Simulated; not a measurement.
Program: an electronic-structure code. Geometries: PBE0-D4/def2-TZVP. ΔE: electronic, gas phase. CCSD(T)/CBS adds triple-zeta CCSD(T) − MP2 to the extrapolated MP2 energy (def2 sets, frozen cores). Functionals use def2-TZVPP. B3LYP here is the variant with VWN-RPA as its local correlation; programs differ in this. For Br outer-core shells are correlated without core-valence functions, which leaves a few kJ/mol of doubt a bond. Scalar relativity is left out up to krypton. One conformer a species, not always the lowest.

Reaction (ligand exchange at the Si–C bond): `C=C([SiH3])[SiH2]O` + `O[SiH](Br)O[SiH3]` → `[SiH3]O[SiH](Br)O[SiH3]` + `C=C[SiH2]O`

```json
{"level": "PBE0-D4", "ΔE (kcal/mol)": "-21.6", "difference from CCSD(T)/CBS": "2.4"}
{"level": "B3LYP-D4", "ΔE (kcal/mol)": "-24.6", "difference from CCSD(T)/CBS": "-0.6"}
{"level": "ωB97X-V", "ΔE (kcal/mol)": "-23.8", "difference from CCSD(T)/CBS": "0.2"}
{"level": "PBE", "ΔE (kcal/mol)": "-20.1", "difference from CCSD(T)/CBS": "3.9"}
{"level": "MP2/def2-TZVPP", "ΔE (kcal/mol)": "-23.6", "difference from CCSD(T)/CBS": "0.4"}
{"level": "SCS-MP2/def2-TZVPP", "ΔE (kcal/mol)": "-25.0", "difference from CCSD(T)/CBS": "-1.0"}
{"level": "CCSD(T)/def2-TZVPP", "ΔE (kcal/mol)": "-23.8", "difference from CCSD(T)/CBS": "0.2"}
{"level": "SCS-MP2/def2-QZVPP", "ΔE (kcal/mol)": "-25.2", "difference from CCSD(T)/CBS": "-1.2"}
{"level": "HF/CBS(def2)", "ΔE (kcal/mol)": "-30.0", "difference from CCSD(T)/CBS": "-6.0"}
{"level": "CCSD/CBS(def2)", "ΔE (kcal/mol)": "-25.0", "difference from CCSD(T)/CBS": "-1.0"}
{"level": "CCSD(T)/CBS", "ΔE (kcal/mol)": "-24.0", "difference from CCSD(T)/CBS": "0"}
```

Largest T1 diagnostic among the species: 0.012.

In def2-TZVPP, CCSD(T) changes the Hartree–Fock value by +5.6 kcal/mol (the triples alone add +1.0 kcal/mol) and MP2 changes it by +5.7 kcal/mol. From PBE to PBE0 (25 % exact exchange), in def2-TZVPP and without D4, ΔE moves by −1.5 kcal/mol.

CCSD(T)/CBS has its own doubt, a few kJ/mol and more with outer-core shells, so smaller differences from it don't rank the levels.

Wall times of runs on species here (10 to 13 atoms): PBE0-D4/def2-TZVPP single point (4 runs), 2 to 5.5 s each on 2 to 4 threads, plus one NVIDIA H100 GPU for one of the runs; wB97X-V/def2-TZVPP single point (4 runs), 4.9 to 16 s each on 2 to 4 threads, plus one NVIDIA H100 GPU for one of the runs; PBE0-D4/def2-TZVP relaxation (4 runs), 34 s to 4.5 min each on 2 to 4 threads, plus one NVIDIA H100 GPU for one of the runs; PBE0-D4/def2-TZVP vibrational analysis (2 runs), 3 to 4 min each on 2 to 4 threads. They ran on various AMD EPYC and Arm Neoverse processors (where recorded). Some hosts and some GPUs were shared, so the times are rough. The program was a development build.
